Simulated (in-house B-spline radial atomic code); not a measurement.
## RPA and G0W0 on LDA VWN5: Ts²⁺

Configuration [Rn] 5f14 6d10 7s2 7p3, highest spin, mean-field start LDA VWN5. Computed with a B-spline radial code for spherical atoms: all electrons, scalar-relativistic (spin-free one-electron X2C), finite nucleus, each spin shell either full or empty, empty states to l = 9 with an (l + 1/2)⁻⁴ tail; G0W0 by contour deformation at full frequency.

The configuration is carried over from the isoelectronic series.

Without the two-electron picture change, the correlation of inner shells comes somewhat too large for so heavy an element.

Spin-orbit coupling, left out, splits p levels strongly here.

Command:
```bash
python run_gw.py task.json out
```
Settings (radii: box in bohr, nucleus in fm):
```
Z                        117
electrons                115
configuration            [Rn] 5f14 6d10 7s2 7p3
hamiltonian              x2c
method                   lda,vwn
lmax                     9
rms_radius               6.1289
spin_polarised           True
box_radius               17.55
intervals                68
```

Cost of the run: 12 s on 1 thread of Intel(R) Xeon(R) 6975P-C, on a shared host.

Energies (hartree):

| term | value |
| --- | --- |
| mean-field total | -53017.08443 |
| Hartree-Fock functional on these orbitals | -53028.51088 |
| direct second order | -12.957 |
| second-order exchange | 3.0899 |
| SOSEX correction | 2.9371 |

Question: What is the RPA correlation energy, and what remains with SOSEX?

Answer: RPA gives -11.438 hartree (-2.71 eV per electron); RPA + SOSEX gives -8.501, and the second-order doubles -9.8668 hartree (no singles). SOSEX takes back 26 % of the RPA value.

Quasi-particle levels (eV):

| level | occupied | mean field | Σx - vxc | Σc | QP weight | G0W0 |
| --- | --- | --- | --- | --- | --- | --- |
| 7p up | yes | -22.622 | -3.98 | ? | ? | ? |
| 7s down | yes | -40.61 | -3.74 | -1.42 | 0.907 | -45.78 |
| 7p down | no | -20.832 | 6.19 | -2.47 | 0.928 | -17.117 |

G0W0 = mean field + (Σx - vxc) + Σc, with Σc (partial-wave tail included) taken at the quasi-particle energy. Only the outer levels were computed. Levels of low weight are left out.

Question: Where does G0W0 put 7p up?

Answer: At -27.195 eV, with Σc = -0.59 eV and a quasi-particle weight of 0.930.
